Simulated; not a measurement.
`CCCCNC` + `[SiH3]C1BO1` → `CC1([SiH3])BO1` + `CCCCN`  (formal exchange of groups at a C–N bond)

Program: an electronic-structure code. Geometries: PBE0-D4/def2-TZVP. ΔE: electronic, gas phase. CBS: MP2 limit from def2 TZ/QZ plus the TZ coupled-cluster correction, frozen cores. Functionals use def2-TZVPP. B3LYP here is the variant with VWN-RPA as its local correlation; programs differ in this. One conformer a species, not always the lowest.

```json
{"level": "PBE-D4", "ΔE (kcal/mol)": "-8.5", "difference from CCSD(T)/CBS": "0.3"}
{"level": "r2SCAN-D4", "ΔE (kcal/mol)": "-8.6", "difference from CCSD(T)/CBS": "0.2"}
{"level": "PBE0-D4", "ΔE (kcal/mol)": "-8.4", "difference from CCSD(T)/CBS": "0.4"}
{"level": "B3LYP-D4", "ΔE (kcal/mol)": "-8.1", "difference from CCSD(T)/CBS": "0.7"}
{"level": "ωB97X-V", "ΔE (kcal/mol)": "-7.9", "difference from CCSD(T)/CBS": "0.9"}
{"level": "B2PLYP", "ΔE (kcal/mol)": "-8.0", "difference from CCSD(T)/CBS": "0.8"}
{"level": "PBE", "ΔE (kcal/mol)": "-8.2", "difference from CCSD(T)/CBS": "0.6"}
{"level": "r2SCAN", "ΔE (kcal/mol)": "-8.6", "difference from CCSD(T)/CBS": "0.2"}
{"level": "PBE0", "ΔE (kcal/mol)": "-8.1", "difference from CCSD(T)/CBS": "0.7"}
{"level": "HF/def2-TZVPP", "ΔE (kcal/mol)": "-6.6", "difference from CCSD(T)/CBS": "2.2"}
{"level": "MP2/def2-TZVPP", "ΔE (kcal/mol)": "-9.0", "difference from CCSD(T)/CBS": "-0.2"}
{"level": "SCS-MP2/def2-TZVPP", "ΔE (kcal/mol)": "-8.3", "difference from CCSD(T)/CBS": "0.5"}
{"level": "HF/def2-QZVPP", "ΔE (kcal/mol)": "-6.6", "difference from CCSD(T)/CBS": "2.2"}
{"level": "MP2/def2-QZVPP", "ΔE (kcal/mol)": "-9.2", "difference from CCSD(T)/CBS": "-0.4"}
{"level": "SCS-MP2/def2-QZVPP", "ΔE (kcal/mol)": "-8.5", "difference from CCSD(T)/CBS": "0.3"}
{"level": "CCSD/CBS(def2)", "ΔE (kcal/mol)": "-8.5", "difference from CCSD(T)/CBS": "0.3"}
{"level": "CCSD(T)/CBS", "ΔE (kcal/mol)": "-8.8", "difference from CCSD(T)/CBS": "0"}
```

Largest T1 diagnostic among the species: 0.016.

In def2-TZVPP, CCSD(T) changes the Hartree–Fock value by −1.7 kcal/mol (the triples alone add −0.3 kcal/mol) and MP2 changes it by −2.3 kcal/mol.

CCSD(T)/CBS has its own doubt, a few kJ/mol and more with outer-core shells, so smaller differences from it don't rank the levels.

Wall-clock times of runs on species here (9 to 19 atoms): PBE0-D4/def2-TZVPP single point (4 runs), 1.1 to 3.4 s each on 2 to 4 threads, plus one NVIDIA H100 GPU for one of the runs; B3LYP-D4/def2-TZVPP single point (4 runs), 1.8 to 5 s each on 2 to 4 threads, plus one NVIDIA H100 GPU for one of the runs; PBE0-D4/def2-TZVP relaxation (4 runs), 10 to 29 s each on 2 to 4 threads, plus one NVIDIA H100 GPU for one of the runs; PBE0-D4/def2-TZVP vibrational analysis, 2.2 min on 2 threads. They ran on various AMD EPYC, Arm Neoverse and Intel Xeon processors. The hosts and some GPUs were shared, and the program was a development build.
